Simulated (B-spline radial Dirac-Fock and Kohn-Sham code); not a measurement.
# Internal conversion coefficients of Np at 1230 keV

Z = 93 (neptunium), transition energy 1230 keV. Level of theory: a Dirac-Hartree-Slater potential of the neutral atom with a Latter tail (no hole, which puts coefficients of high multipoles low close above an edge), finite nucleus with surface currents; a B-spline atomic structure program. Subshells that would emit electrons below 1 keV are left out, and so is internal pair formation.

```csv
subshell,electron energy (keV),E1,E2,E4,M2,M5
K,1111.33,0.00224,0.00614,0.0241,0.0442,0.180
L1,1207.57,0.000329,0.00101,0.00532,0.00819,0.0467
L2,1208.40,3.49e-05,0.000329,0.00449,0.00124,0.0140
L3,1212.39,1.55e-05,5.31e-05,0.000370,8.35e-05,0.00706
M1,1224.26,7.66e-05,0.000240,0.00133,0.00198,0.0120
M2,1224.63,9.25e-06,8.89e-05,0.00125,0.000336,0.00394
M3,1225.57,4.32e-06,1.51e-05,0.000108,2.41e-05,0.00217
M4,1226.15,3.17e-08,1.54e-07,3.17e-06,3.21e-07,5.03e-05
M5,1226.34,5.74e-08,1.09e-07,8.24e-07,8.79e-08,1.13e-05
total,,0.00274,0.00800,0.0379,0.0569,0.273
```

Q: For a pure E1 transition, what fraction of decays emits a photon?

A: 1/(1 + α) = 0.997 with the total α = 0.00274; the total includes the outer subshells that are not listed, and pair formation is not counted.

Values without a named source are computed, but for edge energies of neutral atoms, which are taken from tables.
